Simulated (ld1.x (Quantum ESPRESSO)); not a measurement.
# PBEsol ultrasoft dataset for At (Z = 85), scalar-relativistic all-electron reference.

| Property | Result |
| --- | --- |
| Element | astatine (At) |
| Generator | ld1.x (Quantum ESPRESSO) 7.5 |
| Type | ultrasoft |
| Functional | PBEsol |
| Relativity | scalar-relativistic |
| Frozen core | [Xe] 4f14 |
| Valence charge | 17 |
| Reference configuration | 5d10 6s2 6p5 |
| Partial waves | 6s (bound): rcut 1.70, rcutus 1.80 bohr; 6s channel at -0.7 Ry: rcut 1.70, rcutus 1.80 bohr; 6p (bound): rcut 1.45, rcutus 1.95 bohr; 6p channel at -0.15 Ry: rcut 1.45, rcutus 1.95 bohr; 5d (bound): rcut 1.55, rcutus 1.90 bohr; 5d channel at -2.3 Ry: rcut 1.55, rcutus 1.90 bohr; 5f channel at -0.2 Ry: rc 1.95 bohr |
| Local potential | the f channel |
| Core correction | none |
| Augmentation charge | PSQ, inside the norm-conserving radii |

Results:

```json
{
  "Ghost test": "ghost states, extra bound levels that the all-electron valence spectrum of the same l lacks: s at -65.1 eV, p at -43.4 eV (d not tested); a true bound ghost makes a file unfit for plane-wave use (spherical-Bessel basis up to 400 Ry, 20 bohr box)",
  "Configuration tests": "test run stopped at test 1 of 7 (negative rho)",
  "Lowest eigenvalue of the overlap operator": "-1.75 (d channel); it is negative, so in a basis up to 400 Ry S is not positive definite and the file is unfit for use",
  "Density cutoff estimated by the generator": "173 Ry"
}
```

Note: ghost states, extra bound levels that the all-electron valence spectrum of the same l lacks: s at -65.1 eV, p at -43.4 eV (d not tested). A true bound ghost makes a file unfit for plane-wave use. Its overlap operator is not positive definite in a basis up to 400 Ry (lowest eigenvalue d -1.75), so the file is unfit for use: the generalised eigenproblem breaks down once the basis is large enough, and its test numbers describe a broken file.

Generation and tests took about 1.6 s on one core of a shared server CPU.
